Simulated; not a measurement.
Born–Oppenheimer molecular dynamics of Cl2GaH3 (6 atoms, charge 0, multiplicity 1). It starts at the highest image of a converged band, a first-order saddle point between two minima.

All numbers below come from RKS PBE/def2-SVP.

```json
{
  "ensemble": "NVE (velocity Verlet)",
  "time step": "0.5 fs",
  "steps asked": "200",
  "starting velocities drawn for": "100 K",
  "seed": "7426"
}
```

First frame:

```xyz
6
Properties=species:S:1:pos:R:3
Ga -0.024 -0.375 -0.115
Cl -0.113 0.038 2.358
H 1.375 0.053 -0.648
Cl -1.918 0.207 -0.974
H -0.168 -1.901 0.625
H -0.176 -1.277 1.593
```

Problem. What does the run give?

Solution. All steps were run.

```json
{
 "steps done": "200",
 "time covered": "100 fs",
 "mean temperature over the second half": "1537 K",
 "spread of the potential energy over the second half": "21.5 meV per atom",
 "mean potential energy of the second half above the start": "-123.8 meV per atom"
}
```

The conserved energy stayed within 0.046 meV per atom of its start (net change 0.035 meV per atom), so the integration is sound. The kinetic energy rose, since the run started high on the potential surface and went downhill. It ends in pieces (Cl2GaH + H2), so much of that is their flight and rotation, not heat. A run of 0.1 ps of so small a system gives no equilibrium averages. The orbitals stay closed-shell, which can raise the energy where a bond breaks towards radicals; this wasn't checked here.

Problem. What happens to the structure?

Solution. Between its relaxed ends the band would form Ga1–H5, Cl2–H6 and break H5–H6. These pairs go: Ga1–H5 1.70 → 6.54 Å, Cl2–H6 1.52 → 8.10 Å, H5–H6 1.15 → 0.75 Å. In the last frame they stand as before the step (other bonds may differ from the relaxed reactants and products). It ends as Cl2GaH + H2. Pairs count as bonded within 1.25 times the sum of covalent radii (0.12 Å more for H–H). This is one draw of velocities; another would differ in detail.

Problem. How do temperature and energy run in time?

Solution. 
```csv
time (fs),T (K),potential energy less start (eV),conserved less start (meV/atom)
0,100,0.000,0.00
8,77,0.012,0.01
16,215,-0.060,0.02
24,885,-0.406,0.01
32,1750,-0.854,-0.04
40,2014,-0.990,-0.03
48,1785,-0.871,-0.02
56,1324,-0.633,0.00
64,1348,-0.645,0.01
72,1811,-0.885,0.00
80,1893,-0.927,0.01
88,1552,-0.751,0.03
96,1223,-0.580,0.03
```

Run time: 7 min on 1 thread of Arm Neoverse V1, on a shared host, peak memory 0.12 GiB.
